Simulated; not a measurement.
Neutral darmstadtium inside a hard spherical wall (all orbitals vanish at R), configuration held at [Rn] 5f14 6d9 7s1 and not refilled when levels cross. Calculated with a radial shooting solver on a logarithmic mesh with Libxc functionals: scalar-relativistic Kohn-Sham, PBE, spin-unpolarised, spherical densities, finite nucleus; Fermi nuclear charge, rms radius 6.05 fm (estimated from 0.836 A^(1/3) + 0.57 fm). Eigenvalues in eV, with the zero of energy where the potential of the charges vanishes at infinity; a dash marks a level that is unbound or too diffuse for the functional's potential to be trusted. A positive occupied level is held by the wall or, in an anion where self-interaction has pushed it up, behind a barrier. The pressure on the wall is -dE/dV.

| R (bohr) | E (hartree) | kinetic (hartree) | e(5f) | e(6p) | e(7s) | e(6d) | e(7p, empty) | e(7d, empty) | pressure (GPa) |
|---|---|---|---|---|---|---|---|---|---|
| free | -44674.2960 | 58205.138 | -55.705 | -52.685 | -7.965 | -5.708 | - | - | 0 |
| 20 | -44674.2960 | 58205.138 | -55.705 | -52.685 | -7.965 | -5.708 | - | - | < 0.0001 |
| 12 | -44674.2960 | 58205.138 | -55.704 | -52.684 | -7.964 | -5.707 | -0.808 | 2.137 | 0.000112 |
| 10 | -44674.2959 | 58205.139 | -55.697 | -52.677 | -7.958 | -5.700 | -0.696 | 3.040 | 0.00259 |
| 8 | -44674.2947 | 58205.151 | -55.619 | -52.601 | -7.899 | -5.633 | -0.289 | 5.020 | 0.0663 |
| 3 | -44671.9200 | 58216.199 | -35.989 | -35.236 | 16.500 | 12.464 | 42.165 | 79.135 | 1140 |
| 2.5 | -44667.9485 | 58233.038 | -20.329 | -21.695 | 45.208 | 29.793 | 84.886 | 136.82 | 5000 |
| 2 | -44654.2509 | 58288.984 | 13.078 | 10.560 | 123.82 | 73.546 | 190.57 | 266.99 | 29500 |

Cost: 8 timed runs behind this needed 0.17 to 0.2 s of wall time each (median 0.19 s), on one thread (processor not recorded).
